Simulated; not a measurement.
A structure relaxed at PBE0-D4/def2-TZVP, charge 0, multiplicity 1:

```xyz
14

C    -0.9983    1.1883    1.5442
Si    0.7417    1.3607    0.8484
Al    1.4352   -0.5543   -0.5250
C     0.0711   -1.6226   -1.4786
O    -1.2270   -1.0933   -1.2167
H    -1.3124    2.1037    2.0503
H    -1.6999    0.9663    0.7381
H    -1.0467    0.3666    2.2622
H     1.7103    1.6118    1.9591
H     0.8062    2.5798   -0.0191
H     2.9526   -0.9963   -0.7445
H     0.1474   -2.6779   -1.1681
H     0.2985   -1.6185   -2.5575
H    -1.8785   -1.6144   -1.6927
```

Task: Give its formula and SMILES.

Result: C2H9AlOSi, `C[SiH2][AlH][CH2]O`.

Task: Point group (tolerance 0.08 Å, 0.16 Å for H)?

Result: C1.

Task: Summarise the bond lengths by kind.

Result: 1 × C–Si 1.882 Å; 5 × C–H 1.091 to 1.103 Å; 1 × Al–Si 2.456 Å; 2 × H–Si 1.495 to 1.498 Å; 1 × Al–C 1.978 Å; 1 × Al–H 1.596 Å; 1 × C–O 1.426 Å; 1 × H–O 0.960 Å.

Results of the Gaussian-basis code of the program.

Wall time of a run on this molecule (14 atoms): PBE0-D4/def2-TZVP relaxation, 2.2 min. It ran on 4 threads of Arm Neoverse V1. The host was shared, so the time is rough. The program was a development build.
